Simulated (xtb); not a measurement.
xtb input (GFN2-xTB):

```bash
xtb mol.xyz --gfn 2 --sp --chrg -1 --uhf 2
```
mol.xyz:
```
3

B     -1.16156737     0.43630842     0.02571076
Cl     0.46529914    -0.11147966    -0.00413971
H     -2.10224853    -0.28638796    -0.05817867
```

Output:

```
           -------------------------------------------------
          |                Calculation Setup                |
           -------------------------------------------------

           -------------------------------------------------
          |                 G F N 2 - x T B                 |
           -------------------------------------------------

        Reference                      10.1021/acs.jctc.8b01176
      * Hamiltonian:
        H0-scaling (s, p, d)           1.850000    2.230000    2.230000
        zeta-weighting                 0.500000
      * Dispersion:
        s8                             2.700000
        a1                             0.520000
        a2                             5.000000
        s9                             5.000000
      * Repulsion:
        kExp                           1.500000    1.000000
        rExp                           1.000000
      * Coulomb:
        alpha                          2.000000
        third order                    shell-resolved
        anisotropic                    true
        a3                             3.000000
        a5                             4.000000
        cn-shift                       1.200000
        cn-exp                         4.000000
        max-rad                        5.000000

          ...................................................
          :                      SETUP                      :
          :.................................................:
          :  # basis functions                  15          :
          :  # atomic orbitals                  14          :
          :  # shells                            6          :
          :  # electrons                        12          :
          :  max. iterations                   250          :
          :  Hamiltonian                  GFN2-xTB          :
          :  restarted?                      false          :
          :  GBSA solvation                  false          :
          :  PC potential                    false          :
          :  electronic temp.          300.0000000     K    :
          :  accuracy                    1.0000000          :
          :  -> integral cutoff          0.2500000E+02      :
          :  -> integral neglect         0.1000000E-07      :
          :  -> SCF convergence          0.1000000E-05 Eh   :
          :  -> wf. convergence          0.1000000E-03 e    :
          :  Broyden damping             0.4000000          :
          :  net charge                         -1          :
          :  unpaired electrons                  2          :
          ...................................................

 iter      E             dE          RMSdq      gap      omega  full diag
   1     -6.1996753 -0.619968E+01  0.126E+01    1.33       0.0  T
   2     -6.3183256 -0.118650E+00  0.811E+00    4.61       1.0  T
   3     -6.3245442 -0.621855E-02  0.305E+00    4.50       1.0  T
   4     -6.3252972 -0.753020E-03  0.941E-01    4.47       1.0  T
   5     -6.3236577  0.163948E-02  0.118E+00    4.04       1.0  T
   6     -6.3258966 -0.223892E-02  0.358E-01    4.30       1.0  T
   7     -6.3260293 -0.132657E-03  0.215E-01    4.37       1.0  T
   8     -6.3260657 -0.364641E-04  0.131E-01    4.39       1.0  T
   9     -6.3260852 -0.194463E-04  0.485E-02    4.34       1.2  T
  10     -6.3260905 -0.531918E-05  0.280E-03    4.36      20.7  T
  11     -6.3260904  0.126199E-06  0.840E-03    4.36       6.9  T
  12     -6.3260905 -0.128381E-06  0.897E-04    4.36      64.4  T
  13     -6.3260905 -0.103999E-08  0.261E-04    4.36     221.0  T

   *** convergence criteria satisfied after 13 iterations ***

         #    Occupation            Energy/Eh            Energy/eV
      -------------------------------------------------------------
         1        2.0000           -0.7969264             -21.6855
         2        2.0000           -0.2136949              -5.8149
         3        2.0000           -0.1845269              -5.0212
         4        2.0000           -0.1791006              -4.8736
         5        2.0000           -0.1642965              -4.4707
         6        1.0000            0.0468947               1.2761
         7        1.0000            0.1014629               2.7609 (HOMO)
         8                          0.2616127               7.1188 (LUMO)
         9                          0.3028900               8.2421
        10                          0.3031559               8.2493
        11                          0.3098319               8.4310
        12                          0.3186606               8.6712
       ...                                ...                  ...
        14                          0.6747001              18.3595
      -------------------------------------------------------------
                  HL-Gap            0.1601498 Eh            4.3579 eV
             Fermi-level            0.0614184 Eh            1.6713 eV

 transition dipole moment (au) for excitation:           6           7
     X       Y       Z
  -0.0067  -0.0455   0.4681  total (au/Debye):    0.470   1.195
 dE (eV)             :    1.485
 oscillator strength :  0.11381E-01

 SCC (total)                   0 d,  0 h,  0 min,  0.004 sec
 SCC setup                      ...        0 min,  0.000 sec (  3.060%)
 Dispersion                     ...        0 min,  0.000 sec (  1.217%)
 classical contributions        ...        0 min,  0.000 sec (  0.582%)
 integral evaluation            ...        0 min,  0.000 sec ( 12.587%)
 iterations                     ...        0 min,  0.002 sec ( 49.992%)
 molecular gradient             ...        0 min,  0.000 sec ( 13.494%)
 printout                       ...        0 min,  0.001 sec ( 18.711%)

         :::::::::::::::::::::::::::::::::::::::::::::::::::::
         ::                     SUMMARY                     ::
         :::::::::::::::::::::::::::::::::::::::::::::::::::::
         :: total energy              -6.309087991156 Eh    ::
         :: gradient norm              0.092413127894 Eh/a0 ::
         :: HOMO-LUMO gap              4.357897039191 eV    ::
         ::.................................................::
         :: SCC energy                -6.326090517936 Eh    ::
         :: -> isotropic ES            0.185088243741 Eh    ::
         :: -> anisotropic ES         -0.005789100219 Eh    ::
         :: -> anisotropic XC         -0.006606462916 Eh    ::
         :: -> dispersion             -0.001731767016 Eh    ::
         :: repulsion energy           0.017002526780 Eh    ::
         :: add. restraining           0.000000000000 Eh    ::
         :: total charge              -1.000000000000 e     ::
         :::::::::::::::::::::::::::::::::::::::::::::::::::::

           -------------------------------------------------
          |                Property Printout                |
           -------------------------------------------------

    * Orbital Energies and Occupations

         #    Occupation            Energy/Eh            Energy/eV
      -------------------------------------------------------------
         1        2.0000           -0.7969264             -21.6855
         2        2.0000           -0.2136949              -5.8149
         3        2.0000           -0.1845269              -5.0212
         4        2.0000           -0.1791006              -4.8736
         5        2.0000           -0.1642965              -4.4707
         6        1.0000            0.0468947               1.2761
         7        1.0000            0.1014629               2.7609 (HOMO)
         8                          0.2616127               7.1188 (LUMO)
         9                          0.3028900               8.2421
        10                          0.3031559               8.2493
Note: The following floating-point exceptions are signalling: IEEE_UNDERFLOW_FLAG IEEE_DENORMAL
normal termination of xtb
        11                          0.3098319               8.4310
        12                          0.3186606               8.6712
        13                          0.6083567              16.5542
        14                          0.6747001              18.3595
      -------------------------------------------------------------
                  HL-Gap            0.1601498 Eh            4.3579 eV
             Fermi-level            0.0614184 Eh            1.6713 eV

     #   Z          covCN         q      C6AA      α(0)
     1   5 B        1.755    -0.024    45.723    14.248
     2  17 Cl       0.823    -0.632   120.585    16.799
     3   1 H        0.932    -0.344    31.919     8.834

 Mol. C6AA /au·bohr⁶  :        541.493354
 Mol. C8AA /au·bohr⁸  :      17556.274967
 Mol. α(0) /au        :         39.880760

Wiberg/Mayer (AO) data.
largest (>0.10) Wiberg bond orders for each atom

 ---------------------------------------------------------------------------
     #   Z sym  total        # sym  WBO       # sym  WBO       # sym  WBO
 ---------------------------------------------------------------------------
     1   5 B    1.615 --     3 H    0.874     2 Cl   0.741
     2  17 Cl   0.747 --     1 B    0.741
     3   1 H    0.880 --     1 B    0.874
 ---------------------------------------------------------------------------

Topologies differ in total number of bonds
Writing topology from bond orders to xtbtopo.mol

molecular dipole:
                 x           y           z       tot (Debye)
 q only:        0.863       0.300       0.042
   full:        0.677      -0.116      -0.002       1.747
molecular quadrupole (traceless):
                xx          xy          yy          xz          yz          zz
 q only:       -5.959      -0.870       2.874      -0.215      -0.034       3.085
  q+dip:       -7.436       1.819       3.222       0.009      -0.071       4.215
   full:       -6.950       1.264       3.108      -0.033      -0.054       3.842

           -------------------------------------------------
          | TOTAL ENERGY               -6.309087991156 Eh   |
          | GRADIENT NORM               0.092413127894 Eh/α |
          | HOMO-LUMO GAP               4.357897039191 eV   |
           -------------------------------------------------

------------------------------------------------------------------------
------------------------------------------------------------------------
 total:
 SCF:
```
